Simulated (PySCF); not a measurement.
## What settings do to a single point of Eu(CN)3

The sound run of Eu(CN)3 (singlet in the valence; each metal's 4f electrons, 6 of them, lie in its core potential, out of spins and levels) uses PySCF 2.14.0, RKS BP86, Eu lcecp-1-SVP with ECP52, C def2-SVP, N def2-SVP; non-relativistic Hamiltonian with scalar-relativistic core potentials where named; density fitting; no spin-orbit coupling, grid (50, 194), threshold 1e-8 Eh and 55 cycles, at the relaxed geometry:

```xyz
7

Eu    0.0000    0.0000    0.0000
C     2.3861    0.0000    0.0000
N     3.5677    0.0000    0.0000
C    -1.1930    2.0664    0.0000
N    -1.7839    3.0898    0.0000
C    -1.1931   -2.0664    0.0000
N    -1.7839   -3.0897    0.0000
```

There Eu1 has a Mulliken charge of 1.26 e and the dipole about the centre of mass is 0.00 D. Each run below changes one thing and starts from free metal ions and neutral atoms unless it says otherwise; with 55 cycles, smearing, a level shift and second-order steps follow where DIIS fails, and their cycles count. Energy shifts count from the sound run. On f atoms grids over 110 angular points are at least (60, 302).

```
                                          change  outcome  cycles  energy shift (eV)  largest force component (eV/Å)  charge on Eu1 (e)  dipole about the centre of mass (D)
charge changed by +1, spin kept, limit 80 cycles  refused       –                  –                               –                  –                                    –
```

Task: One further run converged with energy shift (eV) -7.45, largest force component (eV/Å) 17.74, charge on Eu1 (e) 1.32, dipole about the centre of mass (D) 1.46. Which change was it?
A. start from a density of up to 30 smeared cycles (not counted)
B. threshold 1e-05
C. grid (10, 14)

Result: C.

Task: And the other changes listed?

Result: 
```tsv
change	outcome	cycles	energy shift (eV)	largest force component (eV/Å)	charge on Eu1 (e)	dipole about the centre of mass (D)
threshold 1e-05	converged	7	0.0002	0.01	1.25	0.01
start from a density of up to 30 smeared cycles (not counted)	converged	8	0.0000	0.01	1.26	0.00
```

Unsound on purpose, so not properties of the compound: grid (10, 14).

Forces carry noise of the integration grid, about 0.01 to 0.03 eV/Å.

A frequency check found unstable modes (1, the lowest at -34 cm⁻¹), so the relaxed geometry is a saddle point, or these are noise. An lcecp potential fixes the number of 4f electrons, so in runs with it no electron can move into or out of that shell.

Run times: 5 of the runs behind this (PySCF; inputs of 7 atoms) took 4.5 to 25 s of wall time each (median 5.7 s), on 2 threads of Arm Neoverse V1. The hosts were shared with other jobs, which can slow a run.
